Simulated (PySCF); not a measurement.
Several species in one continuum solvent.

All values: wB97X-D/pcSseg-2 (PySCF, non-relativistic), each on one gas-phase PBE0-D3(BJ)/def2-TZVP geometry that isn't relaxed in the solvent. The solvent is an IEF-PCM continuum (cavity from Bondi-type radii × 1.2). Only the electrostatic response of the medium enters.

Question: Order them by E(solvent) − E(gas) in chloroform (ε = 4.711), most negative first (kcal/mol).
A. `N#Cc1ccc(Cl)cc1` (4-chlorobenzonitrile)
B. `[CH2:1]=[CH:2][PH:3][CH3:4]` with C1–C2–P3–C4 116°
C. `CC1=C(C)C=PC=C1` (3,4-dimethylphosphinine)

Answer: A (-4.9), C (-2.5), B (-2.0).

```
         SMILES  charge  ΔE (kcal/mol)  polarisation term (kcal/mol)  HOMO shift (eV)  dipole gas (D)  dipole solvent (D)  atoms
N#Cc1ccc(Cl)cc1       0           -4.9                          -5.6            +0.14            3.13                3.81     13
     Cc1ccpcc1C       0           -2.5                          -2.9            -0.01            2.56                3.39     17
          C=CPC       0           -2.0                          -2.3            -0.02            1.26                1.57     11
```

The polarisation term is half the interaction of the solute with the induced surface charges.

The pairwise dispersion term of wB97X-D wasn't added to the energies; at a given geometry it leaves orbitals and properties as they are.

Run times: 6 timed runs behind this (wB97X-D/pcSseg-2 NMR shielding; inputs of 11 to 17 atoms) took 43 to 52 s of wall time each (median 48 s), on 1 to 2 threads of various AMD EPYC, Arm Neoverse and Intel Xeon processors. The hosts were shared with other jobs, which can slow a run.
